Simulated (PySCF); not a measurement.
F3Ti, doublet, at a GFN2-xTB geometry (such geometries of metal compounds can be far from the true shape) (the multiplicity is a formal guess); MN15/6-31G** (PySCF).

This input is right and runs as meant.

Here is a job for PySCF.
```python
from pyscf import gto, scf, dft

mol = gto.Mole()
mol.atom = '''
Ti
F  1 1.693109
F  1 1.693109 2 120.000000
F  1 1.693109 3 120.000000 2 -180.000000
'''
mol.basis = '6-31g**'
mol.charge = 0
mol.spin = 1
mol.verbose = 4
mol.build()

mf = dft.UKS(mol)
mf.xc = 'mn15'
mf.kernel()
mf.analyze()
```

It converges to -1148.82191 Eh.

Edit:
```diff
 F  1 1.693109
-F  1 1.693109 2 120.000000
+F  1 1.693109 2 2.094395
 F  1 1.693109 3 120.000000 2 -180.000000
```

### Question
What happens when this is run?

### Answer
The angle in row 3 of the Z-matrix is in radians. The run ends without an error, but with the wrong result: -647.27480 Eh against -1148.82191 Eh for the correct input (501.55 Eh). Sign: nuclear repulsion 907.35 Eh in place of 229.50 Eh, as two F atoms nearly coincide. <S^2> (0.757 against 0.752) stays normal for a doublet and gives no warning.

Edit:
```diff
 F  1 1.693109
-F  1 1.693109 2 120.000000
+F  1 120.000000 2 1.693109
 F  1 1.693109 3 120.000000 2 -180.000000
```

### Question
Predict the outcome of the edited job.

### Answer
Distance and angle are swapped in row 3. The run doesn't converge: `SCF not converged.`.

Edit:
```diff
 mol.charge = 0
-mol.spin = 1
+mol.spin = 2
 mol.build()
```

### Question
Predict the outcome of the edited job.

### Answer
spin was given the multiplicity 2S+1, but PySCF reads 2S. The program stops before any SCF cycle: `RuntimeError: Electron number 49 and spin 2 are not consistent`.

Edit:
```diff
 mol.charge = 0
-mol.spin = 1
+mol.spin = 3
 mol.build()
```

### Question
What happens when this is run?

### Answer
The spin was typed as 3, another state of the same parity. The run ends without an error, but with the wrong result: -1148.52724 Eh against -1148.82191 Eh for the correct input (184.9 kcal/mol). Signs: electrons (alpha, beta) 26, 23 in place of 25, 24; <S^2> 3.75 in place of 0.75.
